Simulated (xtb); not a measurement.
Intended: C4H16Al2N2, singlet, at a GFN2-xTB geometry (such geometries of metal compounds can be far from the true shape), GFN2-xTB with ALPB(water) in xtb.

xtb was given this input:
```
$ xtb mol.xyz --gfn 2 --alpb water --json

# file mol.xyz
24

Al     1.41999425    -0.02261340    -0.00045873
Al    -1.41999376     0.02261442     0.00124696
N      0.02183753     1.37092001     0.00856248
H      0.03125546     1.99269043    -0.79727496
H      0.03199127     1.97767975     0.82587488
C      2.29981865    -0.03430635     1.78384906
H      2.93402873    -0.91561744     1.92127778
H      1.60313821    -0.02211417     2.62896166
H      2.96177468     0.82671796     1.91901442
C      2.27213763    -0.03851841    -1.79793000
H      2.90380829    -0.92021690    -1.94420669
H      2.93155613     0.82223706    -1.94647020
H      1.56088360    -0.02827392    -2.63079715
N     -0.02182468    -1.37089334     0.01212420
H     -0.03224267    -1.99473936    -0.79209514
H     -0.03096214    -1.97554378     0.83101026
C     -2.29760094     0.03890920     1.78661025
H     -2.95938717    -0.82176269     1.92481735
H     -2.93164122     0.92057270     1.92255399
H     -1.59987118     0.02889489     2.63088537
C     -2.27436942     0.03388634    -1.79519938
H     -2.93397056    -0.82724819    -1.94070053
H     -1.56415056     0.02149337    -2.62892027
H     -2.90622272     0.91520577    -1.94296405

# file .CHRG
1
```

What the program printed (banner, timings and long lists left out):

```
   ID    Z sym.   atoms
    1   13 Al     1, 2
    2    7 N      3, 14
    3    1 H      4, 5, 7-9, 11-13, 15, 16, 18-20, 22-24
    4    6 C      6, 10, 17, 21

           -------------------------------------------------
          |                Calculation Setup                |
           -------------------------------------------------

           -------------------------------------------------
          |                 G F N 2 - x T B                 |
           -------------------------------------------------

      * Solvation model:               ALPB
        Solvent                        water
        Parameter file                 internal GFN2-xTB/ALPB
        Dielectric constant                8.0200E+01
        Reference state                gsolv [1 M gas/solution]
        Free energy shift                  1.0808E-03 Eh       6.7819E-01 kcal/mol
        Temperature                        2.9815E+02 K
        Density                            1.0000E+00 kg/L
        Solvent mass                       1.8000E+01 g/mol
        Interaction kernel             P16
        Born radius scaling (c1)           1.4744E+00
        Born radii integrator          GBOBC
        Born offset                        0.0000E+00 a0       0.0000E+00 AA
        H-bond correction              true
        Ion screening                  false
        Surface tension                    1.0000E-05 Eh       1.5569E+01 dyn/cm
        Grid points                               230 per atom

          ...................................................
          :                      SETUP                      :
          :.................................................:
          :  # basis functions                  60          :
          :  # atomic orbitals                  58          :
          :  # shells                           34          :
          :  # electrons                        47          :
          :  max. iterations                   250          :
          :  Hamiltonian                  GFN2-xTB          :
          :  restarted?                      false          :
          :  GBSA solvation                   true          :
          :  PC potential                    false          :
          :  electronic temp.          300.0000000     K    :
          :  accuracy                    1.0000000          :
          :  -> integral cutoff          0.2500000E+02      :
[...]
         :: total energy             -24.386400218182 Eh    ::
[...]
                            14 N    0.710     1 Al   0.109
     3   7 N    3.362 --     4 H    0.887     5 H    0.886     2 Al   0.710
                             1 Al   0.710
     4   1 H    0.947 --     3 N    0.887
     5   1 H    0.947 --     3 N    0.886
     6   6 C    3.747 --     7 H    0.923     9 H    0.923     8 H    0.914
                             1 Al   0.858
     7   1 H    0.989 --     6 C    0.923
     8   1 H    0.984 --     6 C    0.914
     9   1 H    0.989 --     6 C    0.923
    10   6 C    3.748 --    11 H    0.923    12 H    0.923    13 H    0.914
                             1 Al   0.858
    11   1 H    0.989 --    10 C    0.923
    12   1 H    0.989 --    10 C    0.923
    13   1 H    0.984 --    10 C    0.914
    14   7 N    3.362 --    15 H    0.887    16 H    0.886     1 Al   0.710
                             2 Al   0.710
    15   1 H    0.947 --    14 N    0.887
    16   1 H    0.947 --    14 N    0.886
    17   6 C    3.747 --    19 H    0.923    18 H    0.923    20 H    0.914
                             2 Al   0.858
    18   1 H    0.989 --    17 C    0.923
    19   1 H    0.989 --    17 C    0.923
    20   1 H    0.984 --    17 C    0.914
    21   6 C    3.748 --    24 H    0.923    22 H    0.923    23 H    0.914
                             2 Al   0.858
    22   1 H    0.989 --    21 C    0.923
    23   1 H    0.984 --    21 C    0.914
    24   1 H    0.989 --    21 C    0.923
 ---------------------------------------------------------------------------

Topologies differ in total number of bonds
Writing topology from bond orders to xtbtopo.mol

molecular dipole:
                 x           y           z       tot (Debye)
 q only:        0.000       0.000       0.003
   full:        0.000       0.000       0.007       0.017
molecular quadrupole (traceless):
                xx          xy          yy          xz          yz          zz
 q only:        2.187      -0.077      -2.680      -0.001       0.004       0.493
  q+dip:        0.389      -0.070      -4.041       0.002       0.010       3.651
   full:        2.866      -0.068      -1.419      -0.003      -0.000      -1.447

           -------------------------------------------------
          | TOTAL ENERGY              -24.386400218182 Eh   |
          | GRADIENT NORM               0.038330970658 Eh/α |
          | HOMO-LUMO GAP               6.537339969447 eV   |
           -------------------------------------------------

normal termination of xtb
```

Problem. Find the mistake and give the fix.

Solution. A .CHRG file left from another job sets the charge, as no --chrg was typed. The run ends without an error, but with the wrong result: -24.38640 Eh against -24.74877 Eh for the correct input (227.4 kcal/mol). Signs: gap 6.54 eV in place of 6.31 eV; gradient norm 0.038 Eh/bohr in place of 0.008 Eh/bohr. Mend: delete the file or type --chrg.
```diff
-$ xtb mol.xyz --gfn 2 --alpb water --json
+$ xtb mol.xyz --gfn 2 --chrg 0 --uhf 0 --alpb water --json
-# file .CHRG
-1
-
```
